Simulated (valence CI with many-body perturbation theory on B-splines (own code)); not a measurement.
## Fr²³⁺: calculated level list

Computed by valence CI with perturbative core correlation (CI+MBPT): four valence electrons over a frozen Dirac-Fock core [Kr] 4d10 4f14, radial functions for each j: 11 s, 11 p, 9 d, 7 f, 5 g, 2 h, 1 i, with the one-electron correlation potential Σ1, the two-electron term Σ2, the three-electron term Σ3, Breit, model QED; selected CI, second order for the rest (own B-spline code, finite nucleus).

No measured levels were compared; by estimate levels hold to about 250 cm⁻¹ or 0.2 % of their energy and the worst to 1 %, as in measured heavy ions of charge 2 to 7. The list stops below the first excitations out of the core.

Levels 1 to 6 of 6, with energies above the lowest level, (5s^2 5p1/2^2) J=0. "Leading %" is the weight of the configuration and term that name the level; weights of strongly mixed levels are sums over their largest components and can fall short. In the jj column 3d3/2^4 stands for four electrons in 3d with j = 3/2. Lifetimes count E1, E2, E3, M1 and M2 decay at the calculated energies, and are blank where another channel may lead or the interval is too uncertain; long ones can be off by a factor of two.

```tsv
No.	Configuration	Term	J	E (eV)	Leading %	Leading jj	Lifetime
1	5s2 5p2	3P	0	0.000	70	5s^2 5p1/2^2 (99 %)	
2	5s2 5p2	3P	1	43.693	99	5s^2 5p1/2 5p3/2 (99 %)	1.86 μs
3	5s2 5p2	1D	2	45.998	63	5s^2 5p1/2 5p3/2 (99 %)	24.6 μs
4	5s2 5p2	3P	2	91.509	63	5s^2 5p3/2^2 (99 %)	970 ns
5	5s2 5p2	1S	0	96.550	70	5s^2 5p3/2^2 (99 %)	745 ns
6	5s 5p3	3P°	2	99.113	44	5s 5p1/2^2 5p3/2 (96 %)	86.2 ps
```

The ionisation energy to 5s2 5p 2P°_1/2 of the next ion comes out as 674.93 eV (NIST: 690 ± 30 eV (theoretical)). All 6 levels together are meant to be complete up to 103.986 eV.

Cost: the calculation behind this needed 1.9 min of wall time on one thread of Arm Neoverse V1. The host was shared with other jobs, which can slow a run.
